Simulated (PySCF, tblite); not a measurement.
Isomers of C6H12P2, one GFN2-xTB conformer each. Single-point energies are computed at PBE0/pcSseg-1 (PySCF, gas phase, no added dispersion term), electronic only.

Question: Rank them by PBE0/pcSseg-1 energy, lowest first (kcal/mol).
A. `[CH3:1][C:2]#[C:3][P:4]([CH2:5][CH3:6])[CH2:7][PH2:8]` with C3–P4–C5–C6 72°, C3–P4–C7–P8 -76°, P4–C7–P8–H -45° and 47°
B. `[CH2:1]=[CH:2][P:3]([CH2:4][PH2:5])[C:6](=[CH2:7])[CH3:8]` with C1–C2–P3–C4 -141°, C2–P3–C4–P5 173°, P3–C4–P5–H 47° and -45°, C2–P3–C6–C7 122°
C. `[CH2:1]=[P@:2]1([PH2:3])[CH2:4][CH:5]=[C:6]([CH3:7])[CH2:8]1` with C1–P2–P3–H -67° and 26°, C1–P2–C4–C5 -95°, P2–C4–C5–C6 -18°, C5–C6–C8–P2 18°, C1–P2–C8–C6 115°
D. `[CH3:1][P:2]([CH3:3])[P:4]1[CH:5]=[CH:6][CH2:7][CH2:8]1` with C1–P2–P4–C5 -74°, P2–P4–C5–C6 -86°, C5–C6–C7–C8 -18°, C6–C7–C8–P4 24°, P2–P4–C8–C7 77°
E. `[CH3:1][C:2]1=[CH:3][P:4]1[CH2:5][P:6]([CH3:7])[CH3:8]` with C3–P4–C5–P6 31°, P4–C5–P6–C7 171°

Answer: D (0.0), B (36.4), E (36.7), A (40.0), C (43.3).

Neighbours under 2.5 kcal/mol apart (C=CP(CP)C(=C)C and CC1=CP1CP(C)C) can change places with a better method, another conformer or zero-point energy. GFN2-xTB itself gives, in the same order: 0.0, 44.5, 47.3, 40.6, 35.3. Both levels put the same isomer lowest; measured from each level's own lowest isomer, the values differ by up to 10.6 kcal/mol (CC1=CP1CP(C)C: 47.3 against 36.7).

Question: Which frontier levels, dipoles and rotational constants go with these structures?

Answer: 
```csv
SMILES,"HOMO (eV, PBE0/pcSseg-1)",LUMO (eV),dipole (D),"A, B, C (MHz)"
CP(C)P1C=CCC1,-5.92,-0.35,0.54,"2495, 1080, 944.4"
C=CP(CP)C(=C)C,-6.59,-0.34,1.59,"1907, 1002, 812.2"
CC1=CP1CP(C)C,-6.20,-0.02,1.20,"2619, 829.9, 765.2"
CC#CP(CC)CP,-6.61,0.05,2.11,"1320, 1008, 612.7"
C=[P@]1(P)CC=C(C)C1,-5.32,-0.02,2.25,"2501, 907.3, 870.4"
```

Question: What happens when harmonic zero-point energies from GFN2-xTB frequencies are added?

Answer: 
```json
{"SMILES": "CP(C)P1C=CCC1", "ZPE (kcal/mol)": "102.0", "electronic (kcal/mol)": "0.0", "with ZPE (kcal/mol)": "0.0"}
{"SMILES": "C=CP(CP)C(=C)C", "ZPE (kcal/mol)": "97.8", "electronic (kcal/mol)": "36.4", "with ZPE (kcal/mol)": "32.3"}
{"SMILES": "CC1=CP1CP(C)C", "ZPE (kcal/mol)": "99.4", "electronic (kcal/mol)": "36.7", "with ZPE (kcal/mol)": "34.1"}
{"SMILES": "CC#CP(CC)CP", "ZPE (kcal/mol)": "98.1", "electronic (kcal/mol)": "40.0", "with ZPE (kcal/mol)": "36.1"}
{"SMILES": "C=[P@]1(P)CC=C(C)C1", "ZPE (kcal/mol)": "97.6", "electronic (kcal/mol)": "43.3", "with ZPE (kcal/mol)": "38.9"}
```

The zero-point energies span 4.4 kcal/mol. The order is unchanged.

Wall time of the runs with 20 atoms in the input, where recorded: PBE0/pcSseg-1 NMR shielding in PySCF (5 runs), 38 s to 2.7 min each. They ran on one thread of Arm Neoverse V1 (where recorded). The times give a sense of scale. Some hosts were shared with other jobs, which can slow a run.
